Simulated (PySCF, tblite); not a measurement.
Isomers of C2H14N2OSi3. Computed with GFN2-xTB (tblite): harmonic, unscaled wavenumbers at the GFN2-xTB geometry, gas phase. Errors from tens to a few hundred cm⁻¹ against measured bands are possible. Modes of hydrogen on silicon can be 10 to 20 % off. One conformer each.

Electronic energies: PBE0/pcSseg-1 single points on the GFN2-xTB geometries (PySCF, gas phase).

| SMILES | electronic energy, lowest = 0 (kJ/mol) |
| --- | --- |
| C[SiH2][Si@@](C)(O)N[SiH2]N | 73.0 |
| CN[Si@H](C[SiH2]O)[SiH2]N | 188.3 |
| C[SiH2]C[Si](N)(N)O[SiH3] | 0.0 |

Problem. How do GFN2-xTB zero-point energies change the relative energies?

Solution. 
```json
{"SMILES": "C[SiH2]C[Si](N)(N)O[SiH3]", "ZPE (kJ/mol)": "419.8", "of it from modes above 1550 cm⁻¹": "240.1", "electronic (kJ/mol)": "0.0", "with ZPE, lowest = 0 (kJ/mol)": "0.0", "lowest mode (cm⁻¹)": "18", "rings": "0"}
{"SMILES": "C[SiH2][Si@@](C)(O)N[SiH2]N", "ZPE (kJ/mol)": "424.4", "of it from modes above 1550 cm⁻¹": "245.6", "electronic (kJ/mol)": "73.0", "with ZPE, lowest = 0 (kJ/mol)": "77.5", "lowest mode (cm⁻¹)": "15i", "rings": "0"}
{"SMILES": "CN[Si@H](C[SiH2]O)[SiH2]N", "ZPE (kJ/mol)": "424.0", "of it from modes above 1550 cm⁻¹": "234.6", "electronic (kJ/mol)": "188.3", "with ZPE, lowest = 0 (kJ/mol)": "192.4", "lowest mode (cm⁻¹)": "44", "rings": "0"}
```

The zero-point energies span 4.6 kJ/mol, from `C[SiH2]C[Si](N)(N)O[SiH3]` to `C[SiH2][Si@@](C)(O)N[SiH2]N`. Slightly imaginary modes are left out of the zero-point energy: `C[SiH2][Si@@](C)(O)N[SiH2]N` 14.9i cm⁻¹. The order is unchanged.

Problem. And how do the electronic energies of GFN2-xTB itself compare?

Solution. `C[SiH2]C[Si](N)(N)O[SiH3]` 0.0; `C[SiH2][Si@@](C)(O)N[SiH2]N` 94.5; `CN[Si@H](C[SiH2]O)[SiH2]N` 153.9 kJ/mol, lowest = 0. Against the energies above, taken from the same isomer `C[SiH2]C[Si](N)(N)O[SiH3]`, the largest difference is 34.4 kJ/mol.

Wall-clock times with 22 atoms in the input: PBE0/pcSseg-1 NMR shielding in PySCF (3 runs), 48 s to 1.9 min each. They ran on one thread of Arm Neoverse N1 or Arm Neoverse V2. The times give a sense of scale. The hosts were shared, so the times are rough.
